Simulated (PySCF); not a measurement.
C₂H₆BN, singlet, at a GFN2-xTB geometry; CASSCF(6,4)/6-31G (PySCF).

A correct input:

PySCF was given this input:
```python
from pyscf import gto, scf, mcscf
import numpy

mol = gto.M(
    atom='''
B     1.88954081    0.12744694    0.86975895
H     2.32997079   -0.98076017    0.84797049
H     2.50728023    0.88742641    0.18901999
H     1.70849842    0.53483560    1.97602946
C    -1.78097228   -0.12012414   -0.81978466
C    -0.48140317   -0.03246998   -0.22159072
N     0.56134416    0.03786189    0.25838770
H    -2.07514141   -1.16585588   -0.91337929
H    -1.76372710    0.33599413   -1.80999122
H    -2.50974141    0.40165670   -0.19890576
''',
    basis='6-31g',
    verbose=3,
)

mf = scf.RHF(mol)
mf.kernel()
mc = mcscf.CASSCF(mf, 4, 6)
mc.fix_spin_(ss=0.0)
mc.kernel()
occ = numpy.linalg.eigvalsh(mc.fcisolver.make_rdm1(mc.ci, mc.ncas, mc.nelecas))[::-1]
ss = mc.fcisolver.spin_square(mc.ci, mc.ncas, mc.nelecas)[0]
print('natural occupations', occ.round(4), ' <S^2>', round(ss, 4))
```

It converges to -158.27982 Eh.

Edit:
```diff
 mf.kernel()
-mc = mcscf.CASSCF(mf, 4, 6)
+mc = mcscf.CASSCF(mf, 49, 6)
 mc.fix_spin_(ss=0.0)
```

**Question.** What does the program do after this edit?

**Answer.** The active space reaches past the basis. The run stops with an error: `AssertionError`.

Edit:
```diff
 mf.kernel()
-mc = mcscf.CASSCF(mf, 4, 6)
+mc = mcscf.CASSCF(mf, 6, 4)
 mc.fix_spin_(ss=0.0)
```

**Question.** Predict the outcome of the edited job.

**Answer.** The numbers of orbitals and electrons are swapped; PySCF takes orbitals first. The run ends without an error, but with the wrong result: -158.34099 Eh against -158.27982 Eh for the correct input (-38.38 kcal/mol).

Edit:
```diff
 mc.fix_spin_(ss=0.0)
+mc.max_cycle_macro = 1
 mc.kernel()
```

**Question.** What does the program do after this edit?

**Answer.** max_cycle_macro is too small. The run doesn't converge: `natural occupations [2.     1.9999 1.9844 0.0157]  <S^2> 0.0`.
